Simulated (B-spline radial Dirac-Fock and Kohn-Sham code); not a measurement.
# Auger decay of the N7 hole in Sg⁺

System: seaborgium as Sg⁺ in the configuration [Rn] 5f14 6d3 7s2 (predicted ground configuration).

The run's input, task.json:

```json
{"items": [{
  "Z": 106,
  "q": 1,
  "cfg": [[1, 0, 2], [2, 0, 2], [2, 1, 6], [3, 0, 2], [3, 1, 6], [3, 2, 10], [4, 0, 2], [4, 1, 6], [4, 2, 10], [4, 3, 14], [5, 0, 2], [5, 1, 6], [5, 2, 10], [5, 3, 14], [6, 0, 2], [6, 1, 6], [6, 2, 3], [7, 0, 2]],
  "A": 269,
  "rrms": 5.9666,
  "do": ["binding", "quiet", "decay"],
  "holes": ["K", "L1", "L2", "L3", "M1", "M2", "M3", "M4", "M5", "N1", "N2", "N3", "N4", "N5", "N6", "N7"]
}]}
```

Command: `python xray_run.py task.json out`

Method: a relativistic independent-particle model: LDA orbitals of the hole state, radiative multipoles to third order, Auger rates from the Coulomb interaction with a continuum orbital, Dirac-Fock energies. Computed with a B-spline atomic structure program. Kinetic energies are configuration averages from the vacuum level; the two-hole energies are estimated from single-hole states.

```csv
transition,kinetic energy (eV),width (meV),share (%)
N7-O3O3,0.68,12.6,1.0
N7-O1O6,94.00,21.0,1.6
N7-O1O7,97.84,101,7.8
N7-O3O4,145.3,63.5,4.9
N7-O3O5,168.2,113,8.8
N7-O2O7,195.7,82.7,6.4
N7-O4O5,310.5,12.2,0.9
N7-O3O6,334.4,19.1,1.5
N7-O3O7,338.7,144,11.2
N7-O4O7,482.3,127,9.9
N7-O5O7,504.8,164,12.8
N7-O7P1,608.6,16.4,1.3
N7-O7P2,643.3,14.8,1.1
N7-O6O7,671.0,150,11.7
N7-O7P3,671.1,21.1,1.6
N7-O7O7,675.0,156,12.1
```

The listed channels hold 95 % of the non-radiative rate. Summed by principal shells, of 1.29 eV in all: NOO 92.8 %, NOP 6.9 %, NOQ 0.3 %.
